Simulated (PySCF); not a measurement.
This PySCF input asks for the NMR shieldings of SMILES CCOC[Si@@H](Br)OC, C4H11BrO2Si; the geometry comes from GFN2-xTB.

```python
import basis_set_exchange as bse
import numpy as np
from pyscf import gto, dft
from pyscf.prop import nmr

atoms = """
C     3.213266    0.566280    0.069952
C     2.489746   -0.738479    0.391330
O     1.129014   -0.567665    0.729925
C     0.273009   -0.262168   -0.352458
Si   -1.415338   -0.134714    0.476682
Br   -1.562792    1.775034    1.580846
O    -2.506000   -0.100049   -0.710429
C    -3.872977    0.193333   -0.640447
H     3.062837    1.278935    0.877518
H     2.848206    1.003664   -0.856614
H     4.276277    0.370243   -0.037981
H     2.936279   -1.200767    1.275936
H     2.573908   -1.438486   -0.454230
H     0.311153   -1.057031   -1.108066
H     0.572538    0.670392   -0.845562
H    -1.647007   -1.157375    1.484409
H    -4.244168    0.301971   -1.658719
H    -4.039659    1.122066   -0.089541
H    -4.408097   -0.615933   -0.140012
"""
names = dict.fromkeys(["C", "O", "Si", "Br", "H"], "pcSseg-1")
basis = {el: gto.basis.parse(bse.get_basis(n, elements=[el], fmt="nwchem")) for el, n in names.items()}
mol = gto.M(atom=atoms, basis=basis, charge=0, verbose=0)
mf = dft.RKS(mol, xc="PBE0")
mf.grids.level = 2
mf.grids.alignment = dft.numint.BLKSIZE   # the property module wants whole blocks of grid points
mf.conv_tol = 1e-9
mf.kernel()

calc = nmr.RKS(mf)   # GIAO
C = mf.mo_coeff
Co = C[:, mf.mo_occ > 0]
resp = mf.gen_response(singlet=True, hermi=2)
def vind(x):   # induced exchange potential for any number of trial vectors
    d = np.einsum("pi,xij,qj->xpq", C, 2 * x.reshape(-1, C.shape[1], Co.shape[1]), Co, optimize=True)
    return np.einsum("xpq,pi,qj->xij", resp(d - d.transpose(0, 2, 1)), C, Co, optimize=True).ravel()
mo1, _ = nmr.rhf.solve_mo1(calc, with_cphf=vind)
sigma = calc.kernel(mo1)
for i, s in enumerate(sigma):   # ppm
    w = np.linalg.eigvalsh((s + s.T) / 2)
    print("%2d %-2s iso %8.1f  s11 %8.1f  s22 %8.1f  s33 %8.1f" % (i, mol.atom_pure_symbol(i), w.mean(), *w))
```

Task: Give the expected output.

Result: 
```
 0 C  iso    172.9  s11    152.0  s22    178.8  s33    187.8
 1 C  iso    114.2  s11     80.7  s22     93.8  s33    168.2
 2 O  iso    317.4  s11    277.9  s22    319.0  s33    355.3
 3 C  iso    123.7  s11     87.4  s22    115.3  s33    168.4
 4 Si iso    349.6  s11    314.6  s22    341.6  s33    392.7
 5 Br iso   2636.4  s11   2414.7  s22   2578.3  s33   2916.1
 6 O  iso    303.0  s11    234.3  s22    320.4  s33    354.2
 7 C  iso    134.4  s11    107.9  s22    111.0  s33    184.4
 8 H  iso     30.6  s11     26.5  s22     29.4  s33     36.0
 9 H  iso     30.0  s11     25.6  s22     30.1  s33     34.2
10 H  iso     31.0  s11     26.9  s22     27.7  s33     38.2
11 H  iso     27.6  s11     22.0  s22     27.2  s33     33.6
12 H  iso     28.4  s11     23.2  s22     28.5  s33     33.5
13 H  iso     28.7  s11     24.9  s22     28.2  s33     33.1
14 H  iso     28.0  s11     24.3  s22     28.6  s33     31.1
15 H  iso     26.1  s11     22.9  s22     23.3  s33     32.1
16 H  iso     27.8  s11     23.2  s22     25.4  s33     34.9
17 H  iso     27.6  s11     21.9  s22     27.8  s33     33.1
18 H  iso     28.0  s11     23.8  s22     25.2  s33     35.2
```

These numbers come from an equivalent density-fitted implementation of the same equations, which agrees with the script to about 0.01 ppm for H and up to a few tenths of a ppm for heavy atoms, so last digits may differ.

Relativistic effects, spin–orbit coupling among them, are left out; they matter for Br and for the light atoms bonded to it.

Size and cost of the density-fitted run: 222 basis functions, 53 s wall time on 1 thread of an Arm Neoverse V1, shared host; peak memory 1.1 GiB.
